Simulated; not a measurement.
Saddle point of CH$_{6}$AlClO, singlet (CH₄AlCl ([CH3][AlH][Cl]) + H₂O → CH₄AlClO ([CH3][Al]([OH])[Cl]) + H₂; bonds formed: H2–H5; dative contacts that become bonds: Al1–O6; bonds broken: Al1–H2, H5–O6), PBE0-D4/def2-TZVP structure:

Al1  (-0.229, -0.039, 0.415)
H2  (0.388, -1.655, 0.760)
C3  (-0.714, 0.279, -1.426)
Cl4  (-1.471, 0.566, 2.016)
H5  (1.189, -0.975, 0.976)
O6  (1.543, 0.195, 0.903)
H7  (0.045, -0.104, -2.114)
H8  (-0.830, 1.350, -1.617)
H9  (-1.666, -0.199, -1.675)
H10  (1.744, 0.582, 1.761)
(Å)

Energies are electronic, without zero-point energy. Barriers and step energies count from the start structure reached by relaxing down the imaginary mode; all methods use the PBE0-D4 structures, on which another method's saddle can fall below an end. Computed with an electronic-structure code (basis: def2-TZVPP, with def2-QZVPP for the basis limit); correlated methods freeze the cores. B3LYP uses VWN-RPA correlation. Extrapolation: Hartree–Fock as exp(−7.88 √X), correlation as X^−2.97.

```tsv
method	barrier (eV)	step energy (eV)
SPW92	0.387	-0.214
PBE-D4	0.514	-0.374
BLYP-D4	0.578	-0.486
r2SCAN-D4	0.563	-0.393
B97M-V	0.731	-0.257
PBE0-D4	0.656	-0.305
B3LYP-D4	0.683	-0.417
r2SCAN0-D4	?	-0.336
BHLYP-D4	0.852	-0.343
CAM-B3LYP-D4	?	-0.365
wB97X-V	?	-0.337
wB97M-V	0.757	-0.353
B2PLYP	0.714	-0.419
PBE-QIDH	0.742	-0.313
RPA on PBE	0.763	-0.365
HF	1.182	-0.303
MP2	0.719	-0.427
CCSD	0.847	-0.349
CCSD(T)	0.781	-0.365
```

(1) Fill in the withheld barriers. (An estimate is asked for; the value comes from the calculation.)

The T1 diagnostic stays at or below 0.011.

Results:

(1) The calculation gives: wB97X-V 0.757; r2SCAN0-D4 0.681; CAM-B3LYP-D4 0.719 eV. Each is the energy of the saddle less that of the start structure, by the same method.

For comparison, the barrier by CCSD(T) at an estimated basis limit (MP2 extrapolated from triple and quadruple zeta, plus CCSD(T) − MP2 in triple zeta) is 0.774 eV.

The step is the kind of ligand exchange by which a precursor binds to a hydroxyl group, or is hydrolysed, in atomic layer deposition of oxides.

Labels in which every atom is bracketed show which atoms are joined, not bond orders.

For scale, one of the runs: CCSD(T)/def2-TZVPP, 230 basis functions, launched by `dft run in.yaml --threads 4 --pin off --events-out ev --progress --plain --max-ram 9574MiB`. The run took 100 s on 4 CPU threads of an Intel Xeon (shared host), with 3.8 GiB of host memory at its peak.
